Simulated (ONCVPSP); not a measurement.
## Scattering properties, ONCV potential for Yb

| Property | Result |
| --- | --- |
| Element | ytterbium |
| Generator | ONCVPSP 4.0.1 |
| Type | optimised norm-conserving Vanderbilt (ONCV) |
| Functional | LDA (Perdew-Zunger) |
| Relativity | scalar-relativistic |
| Frozen core | [Kr] 4d10 4f13 |
| Valence charge | 11 |
| Reference configuration | 5s2 5p6 5d1 6s2 |
| Partial waves | 5s+6s: rc 1.65 bohr, ncon 4, nbas 7, qcut 8 1/bohr, 2 projectors; 5p: rc 1.35 bohr, ncon 3, nbas 7, qcut 7.3 1/bohr, 2 projectors, debl 1.9 Ha; 5d: rc 2.10 bohr, ncon 4, nbas 7, qcut 3.9 1/bohr, 2 projectors, debl 3.3 Ha |
| Local potential | polynomial inside 1.35 bohr (lpopt 5, dvloc0 1 Ha) |
| Core correction | Teter function, fcfact 3.25, rcfact 1.35 |

The phase is arctan(r·R′/R) of the radial function R(r), unwrapped; energies in Ha, scanned from -4 to 5 Ha. A pole is an energy at which the radial function vanishes at the test radius. The pseudo phase is shifted by a multiple of π to meet the all-electron one at the reference energy, and phase errors are pseudo minus all-electron; the curves can meet again beyond the range given. Levels narrower than the energy grid can be missing from the lists of poles.

**Question.** For each channel, where are the poles, and over which energies does the pseudopotential scatter like the atom?

**Answer.**

| channel | radius (bohr) | reference energy (Ha) | poles, all-electron | poles, pseudo | unbroken range about the reference energy with phases within 0.05 rad | phase error 1 Ha above the reference energy (rad) |
| --- | --- | --- | --- | --- | --- | --- |
| s | 1.67 | -0.17 | -1.34 | -1.34 | the whole range | -0.000 |
| p | 1.37 | -1.14 | 2.56 | 2.56 | the whole range | +0.000 |
| d | 2.13 | -0.07 | 1.03 | 1.03 | the whole range | +0.000 |

Phases in the d channel:

| E (Ha) | all-electron | pseudo |
| --- | --- | --- |
| -3.98 | 1.363 | 1.363 |
| -3.50 | 1.344 | 1.344 |
| -3.02 | 1.320 | 1.320 |
| -2.54 | 1.286 | 1.286 |
| -2.06 | 1.237 | 1.237 |
| -1.58 | 1.155 | 1.154 |
| -1.10 | 0.984 | 0.984 |
| -0.62 | 0.473 | 0.473 |
| -0.14 | -0.776 | -0.776 |
| 0.34 | -1.324 | -1.324 |
| 0.82 | -1.517 | -1.517 |
| 1.30 | -1.631 | -1.631 |
| 1.78 | -1.737 | -1.737 |
| 2.26 | -1.885 | -1.885 |
| 2.74 | -2.230 | -2.230 |
| 3.22 | -3.365 | -3.365 |
| 3.70 | -4.199 | -4.198 |
| 4.18 | -4.438 | -4.438 |
| 4.66 | -4.543 | -4.542 |

The ONCVPSP run behind this took 3.6 s on one thread (processor not recorded).
